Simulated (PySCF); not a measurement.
C₄H₉ (SMILES [CH2]CCC), doublet, geometry from GFN2-xTB. Base run: HF/6-31G* in PySCF.

Here is a job for PySCF.
```python
from pyscf import gto, scf

mol = gto.M(
    atom='''
C     1.922369    0.444329    0.102332
C     0.534671    0.501369   -0.378714
C    -0.389795   -0.474094    0.393120
C    -1.822350   -0.403519   -0.116075
H     2.597646   -0.301048   -0.270897
H     2.227063    1.019979    0.954784
H     0.130018    1.509443   -0.253950
H     0.487944    0.233533   -1.437771
H    -0.005336   -1.489284    0.278812
H    -0.360876   -0.221881    1.454740
H    -2.455535   -1.094157    0.436844
H    -2.222835    0.600863    0.004426
H    -1.867459   -0.665958   -1.170962
''',
    basis='6-31g*',
    charge=0,
    spin=1,
    verbose=3,
)

mf = scf.UHF(mol)
mf.kernel()
```

Variants of this job, named by their change:

| change | ΔE vs base (µEh) | fitting functions | dipole (D) |
|---|---|---|---|
| base | 0.0 | - | 0.19 |
| auxbasis = autoaux | 349 | 521 | 0.19 |
| exchange = seminumerical (SGX) (with mf = sgx.sgx_fit(mf, auxbasis='def2-universal-jfit'); with mf.with_df.dfj = True) | -190 | 295 | 0.19 |
| auxbasis = def2-universal-jfit | 673 | 295 | 0.19 |
| auxbasis = cc-pvqz-jkfit | 4.1 | 883 | 0.19 |
| auxbasis = def2-svp-ri | -2100 | 318 | 0.19 |
| auxbasis = even-tempered beta=2.0 | 366 | 543 | 0.19 |
| auxbasis = def2-universal-jkfit | 26.4 | 462 | 0.19 |
| auxbasis = cc-pvtz-ri | -95.9 | 594 | 0.19 |
| auxbasis = even-tempered beta=3.0 | -623 | 377 | 0.19 |

A fitting set is made for a task (jfit for Coulomb, jkfit for Coulomb and exchange, ri for correlation) and for a family of orbital bases.

Open shells are given as the SCF converged; they aren't shown to be the lowest states, and a large step between rows can be another state.
